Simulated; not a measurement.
Reactions of C3H4Se (`C#CC[SeH]`).

Calculated with an electronic-structure code (gas phase, PBE0-D4/def2-TZVP geometries, no zero-point term in ΔE). CCSD(T)/CBS is the MP2 limit (def2-TZVPP, def2-QZVPP) plus CCSD(T) − MP2 in def2-TZVPP, frozen cores. This one scheme is used for every species. DFT in def2-TZVPP. For Se outer-core shells are correlated without core-valence functions, which leaves a few kJ/mol of doubt a bond. Scalar relativity is left out up to krypton. Each species was taken in one conformer, which may not be the lowest.

| reaction | r2SCAN-D4 (kJ/mol) | B2PLYP (kJ/mol) | ωB97X-V (kJ/mol) | ωB97M-V (kJ/mol) | CCSD(T)/CBS(def2) (kJ/mol) |
| --- | --- | --- | --- | --- | --- |
| `C#CC[SeH]` + `N=CO` → `C#C/N=C/O` + `C[SeH]` | 6 | 14 | 16 | 19 | 24 |
| `C#CC[SeH]` + `CBO` → `CB(O)[SeH]` + `C#CC` | -125 | -117 | -118 | -119 | -120 |
| `C#CC[SeH]` + PH₃ → `P[SeH]` + `C#CC` | -76 | -71 | -71 | -72 | -71 |
| `C#CC[SeH]` + `BS` → `BSC#C` + `C[SeH]` | 35 | 58 | 55 | 52 | 54 |
| `C#CC[SeH]` + `B1O[SiH2]1` → `[SeH][SiH]1BO1` + `C#CC` | -133 | -125 | -126 | -128 | -128 |
| `C#CC[SeH]` + H₂S → `C#CCS` + H₂Se | 9 | 11 | 8 | 8 | 10 |
| `C#CC[SeH]` + CH₃NH₂ → `CNC[SeH]` + acetylene | 41 | 41 | 37 | 37 | 36 |
| `C#CC[SeH]` + `[CH3][AlH][OH]` → `[CH3][Al]([OH])[SeH]` + `C#CC` | -187 | -180 | -179 | -181 | -184 |
| `C#CC[SeH]` + CH₄ → `C[SeH]` + `C#CC` | 0 | -1 | -3 | -2 | 0 |
| `C#CC[SeH]` + `O=CO` → `C#CCOC=O` + H₂Se | 36 | 38 | 33 | 36 | 39 |

Largest T1 diagnostic: 0.017, for `B1O[SiH2]1`.

Wall-clock times of runs on species here (3 to 11 atoms): PBE0-D4/def2-TZVPP single point (24 runs), 0.25 to 5 s each; PBE0-D4/def2-TZVP vibrational analysis (22 runs), 1.7 s to 2.6 min each. They ran on 2 to 4 threads of various AMD EPYC, Arm Neoverse and Intel Xeon processors (where recorded). Some hosts were shared with other jobs. The program was a development build.
